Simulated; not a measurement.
The mean radii <r> (bohr) of the occupied orbitals of an atom or ion are listed with their occupations. All-electron calculation, scalar-relativistic Kohn-Sham, PBE, spin-polarised, spherical densities, finite nucleus; Fermi nuclear charge, rms radius of each element as measured or else 0.836 A^(1/3) + 0.57 fm. Program: a radial shooting solver on a logarithmic mesh with Libxc functionals.

orbital  occ.      <r>
1s up       1  0.01051
1s down     1  0.01051
2s up       1  0.04408
2s down     1  0.04408
2p up       3  0.04359
2p down     3  0.04359
3s up       1   0.1147
3s down     1   0.1147
3p up       3   0.1231
3p down     3   0.1231
3d up       5   0.1133
3d down     5   0.1133
4s up       1   0.2449
4s down     1   0.2449
4p up       3   0.2720
4p down     3   0.2720
4d up       5   0.2808
4d down     5   0.2808
4f up       7   0.2679
4f down     7   0.2679
5s up       1   0.4875
5s down     1   0.4875
5p up       3   0.5601
5p down     3   0.5601
5d up       5   0.6369
5d down     5   0.6366
6s up       1    1.028
6s down     1    1.020
6p up       3    1.294
6p down     3    1.278
5f up       7   0.8037
5f down     7   0.7967
7s up       1    2.460
6d up       5    1.880

Name the element and its charge. Open shells, if any, are filled with parallel spins first.

Answer. Z = 108, hassium, charge +2: Hs2+ in [Rn] 5f14 6d5 7s1. The 1s radius gives Z: for a bare nucleus <r> = (2 gamma + 1)/(2Z) with gamma = sqrt(1 - (Z/c)^2), 0.01033 bohr for Z = 108, and screening makes it slightly larger (0.01051 here). The occupations add up to 106, and the charge is Z minus that.

The calculation behind this took 0.47 s on one thread (processor not recorded).
